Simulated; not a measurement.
Coulomb parameter of the 6d shell of the rutherfordium ion Rf+ in the model configuration [Rn] 5f14 6d2 7s1, as a second difference U = [E(n + 1) + E(n - 1) - 2 E(n)] / (1)^2 with all orbitals relaxed. "Bare": the charge of the atom changes with n. "Screened": the 7s shell takes up the change at fixed total charge, which measures U(6d,6d) + U(7s,7s) - 2 U(6d,7s). Calculated with a radial shooting solver on a logarithmic mesh with Libxc functionals: scalar-relativistic Kohn-Sham, LDA (Slater exchange, Perdew-Wang correlation), spin-unpolarised, spherical densities, finite nucleus; Fermi nuclear charge, rms radius 5.95 fm (estimated from 0.836 A^(1/3) + 0.57 fm).

case,configuration,E - E(n) (eV)
start,[Rn] 5f14 6d2 7s1,0.000
bare +1,[Rn] 5f14 6d3 7s1,-5.302
bare -1,[Rn] 5f14 6d1 7s1,13.072
screened +1,[Rn] 5f14 6d3,3.413
screened -1,[Rn] 5f14 6d1 7s2,-3.183

U(bare) = 7.770 eV, U(screened by 7s) = 0.231 eV, against the Slater integral F0(6d,6d) = 9.868 eV with frozen orbitals.

Time and hardware: 5 timed runs behind this took 0.15 s of wall time each, on one thread (processor not recorded).
